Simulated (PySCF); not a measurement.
B(H)3(PH3) anion (BH6P), SMILES B.P (of its parts, which are bonded in the computed structure), charge -1, multiplicity 2.

Geometry: PBE-D3(BJ)/def2-SVPD. The spin state was assumed, not searched. The isomer is the one that the SMILES or the coordinates give; other isomers of the formula were not compared.

Calculation: PBE-D3(BJ)/def2-SVPD (PySCF).

Frequencies are harmonic and unscaled.

Question: Estimate the vibrational spectrum. (The exact figures need the calculation; the answer reports its results.)

Answer: 
```
mode  ν (cm⁻¹)  IR (km/mol)  moving atoms (share of kinetic energy)
----  --------  -----------  --------------------------------------
1          100          0.9                                  H 99 %
2          463          4.2                                  H 93 %
3          496          0.2                                  H 98 %
4          557          4.1                  B 54 %, H 23 %, P 23 %
5          718         90.6                           H 91 %, P 9 %
6          765          5.4                          H 77 %, B 19 %
7          777         10.2                   H 79 %, B 12 %, P 9 %
8          854          9.6                                  H 95 %
9         1012        101.2                          H 81 %, B 19 %
10        1060        339.1                                  H 94 %
11        1092          8.0                                  H 95 %
12        1093         50.7                                  H 95 %
13        1188       1088.1                                  H 97 %
14        1631         76.7                                 H 100 %
15        2294        102.4                                  H 97 %
16        2300        142.8                                  H 97 %
17        2349        263.1                           H 91 %, B 9 %
18        2373        219.8                          H 89 %, B 11 %
```
